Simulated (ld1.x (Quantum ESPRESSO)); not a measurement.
# iron (Fe): PAW pseudisation with Wu–Cohen, scalar-relativistic reference atom.

```json
{
  "Element": "Fe",
  "Generator": "ld1.x (Quantum ESPRESSO) 7.5",
  "Type": "PAW",
  "Functional": "Wu–Cohen",
  "Relativity": "scalar-relativistic",
  "Frozen core": "[Ar]",
  "Valence charge": "8",
  "Reference configuration": "3d5 4s0 4p0 (charge +3)",
  "Partial waves": "4s (bound, empty): rcut 1.45, rcutus 1.95 bohr; 4s channel at 1.9 Ry: rcut 1.45, rcutus 1.95 bohr; 4p (bound, empty): rcut 1.55, rcutus 2.05 bohr; 4p channel at -1.1 Ry: rcut 1.55, rcutus 2.05 bohr; 3d (bound): rcut 1.45, rcutus 1.75 bohr; 3d channel at -1.6 Ry: rcut 1.45, rcutus 1.75 bohr",
  "Local potential": "all-electron potential smoothed inside 1.85 bohr (lloc = -1)",
  "Core correction": "a·sin(br)/r model core inside 1.75 bohr",
  "Augmentation charge": "BG, radius 1.65 bohr"
}
```

All-electron outer shells of the reference configuration (Wu–Cohen, scalar-relativistic, ld1.x):

| shell | level (eV) | outermost node (bohr) | outermost maximum (bohr) |
| --- | --- | --- | --- |
| 3p | -96.88 | 0.30 | 0.71 |
| 3d | -43.22 | – | 0.69 |
| 4s | -31.05 | 0.98 | 2.02 |
| 4p | -23.90 | 1.05 | 2.32 |

(1) Estimate the cutoffs (Ry, on a coarse ladder) from which the occupation-weighted sum of valence levels, in a spherical-Bessel basis at the reference potential, stays within 10 and 1 mRy of its value at 400 Ry.

(2) What does a ghost test show?

(3) Is the overlap operator S = 1 + Σ q|β⟩⟨β| positive definite (Bessel basis up to 400 Ry)?

Results:

(1) 35 Ry and 55 Ry.

(2) No extra level below or beside the all-electron valence levels (s, p, d, f tested).

(3) Yes: its lowest eigenvalue is 0.18 (d channel).

Test run stopped at test 1 of 7 (negative rho).

The calculation behind this took 1.1 s on one thread (processor not recorded).
